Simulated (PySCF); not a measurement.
NMR parameters of MoSeBr4

MoSeBr4, Br4MoSe, point group C4v.

Bonds: Mo1-Se2 2.194 Å, Mo1-Br3 2.447 Å, Mo1-Br4 2.446 Å, Mo1-Br5 2.447 Å, Mo1-Br6 2.446 Å.

GIAO calculations in PySCF 2.14 on the PBE0-D3(BJ)/def2-SVP structure: isolated species, scalar relativity only through the core potential, equivalent atoms averaged; basis pcSseg-1 (def2-TZVP on Mo).

Q: Give the isotropic shieldings (ppm) with B3LYP, PBE0.

A: 
| atoms | environment | B3LYP | PBE0 |
| --- | --- | --- | --- |
| Br3/Br4/Br5/Br6 | bromine bonded to Mo | 528 | 613 |
| Se2 | selenium bonded to Mo | -1581 | -1604 |
| HOMO–LUMO gap (eV) | – | 2.24 | 2.60 |

Q: And the chemical shifts, against references computed in the same way?

A: 
```csv
atoms,"nucleus, reference",B3LYP,PBE0
Br3/Br4/Br5/Br6,"79Br, HBr",2017,1971
Se2,"77Se, Me2Se",3261,3374
```

Q: Which part of the shielding of Br3/Br4/Br5/Br6 depends on the functional?

A: Diamagnetic: B3LYP 3122, PBE0 3121 ppm; paramagnetic: B3LYP -2594, PBE0 -2507 ppm. The diamagnetic part, set mainly by inner electrons, hardly moves; the paramagnetic part goes with low-lying magnetically allowed excitations and carries the spread.

Mo is described by an effective core potential, so it has no shielding of its own here; spin–orbit effects on the atoms bonded to it, which can be large, are absent, and the values of these neighbours are rough. Relativistic effects, spin–orbit coupling among them, are left out; they matter for Br, Se and for the light atoms bonded to it.

Wall times with 6 atoms in the input: B3LYP/pcSseg-1 Mo:def2-TZVP NMR shielding, 80 s; PBE0/pcSseg-1 Mo:def2-TZVP NMR shielding, 1.8 min. They ran on one thread of Arm Neoverse V1. This isn't a like-for-like benchmark. The hosts were shared with other jobs, which can slow a run.
